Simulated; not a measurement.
# Energy profile

The step: CH₆GaNO ([CH3][Ga]([NH2])[OH]) → CH₃GaO ([CH3][Ga][O]) + NH₃ (still joined by a long Ga–N bond); bonds formed: N2–H4; bonds broken: O3–H4; bonds weakened to dative contacts: Ga1–N2 (atoms numbered as in the saddle structure below).

Ga1  (-0.271, -0.515, -0.296)
N2  (-0.274, 1.464, -0.850)
O3  (-1.182, -0.591, -1.754)
H4  (-0.874, 0.751, -1.626)
C5  (0.593, -1.202, 1.295)
H6  (-0.834, 2.155, -0.365)
H7  (0.552, 1.919, -1.218)
H8  (0.446, -2.278, 1.381)
H9  (0.180, -0.713, 2.179)
H10  (1.663, -0.990, 1.254)
(Å)

Electronic energies by CCSD(T) at an estimated basis limit (MP2 extrapolated from triple and quadruple zeta, plus CCSD(T) − MP2 in triple zeta), on PBE0-D4/def2-TZVP structures; CH₆GaNO, singlet; no counterpoise correction. Program: an electronic-structure code. Basis: def2-TZVPP and def2-QZVPP. Cores are frozen in the correlated methods. Filled d shells of the heavier atoms are correlated. The def2 sets are not built for correlating such inner shells, so the correlated values are less sure here. Extrapolation: Hartree–Fock as exp(−7.88 √X), correlation as X^−2.97.

Problem. Give the profile in kcal/mol, counted from the start structure. (Judge from chemistry; the value comes from the calculation.)

Solution. By the calculation:
```
                                                                                                        point  kcal/mol
                                                                                              start structure      0.00
                                                                                                       saddle     45.60
                                                                                                end structure     37.42
separated: CH₃GaO (linked as [CH3][Ga][O]; Ga1, O3, C5, H8, H9, H10; singlet) + NH₃ (N2, H4, H6, H7; singlet)     53.66
```

No T1 diagnostic of these runs exceeds 0.024.

For scale, one of the runs: CCSD(T)/def2-TZVPP, 225 basis functions, launched by `dft run in.yaml --threads 4 --pin off --events-out ev --progress --plain --max-ram 9574MiB`. The run took 2.3 min on 4 CPU threads of an Arm Neoverse V1 (shared host), with 3.8 GiB of host memory at its peak.
